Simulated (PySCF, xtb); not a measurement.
B(Me)2(OMe) (C₃H₉BO), SMILES COB(C)C.

GFN2-xTB in xtb at its own geometry gives an orbital gap of 5.88 eV and a dipole moment of 1.48 D.

The structure is a stationary point at PBE0-D3(BJ)/def2-SVP. The values are those of a single conformer.

**Question.** What does PBE/def2-TZVP in PySCF give? (The exact figures need the calculation; the answer reports its results.)

**Answer.** gap 6.22 eV (levels -6.61 and -0.39 eV), dipole 1.27 D.
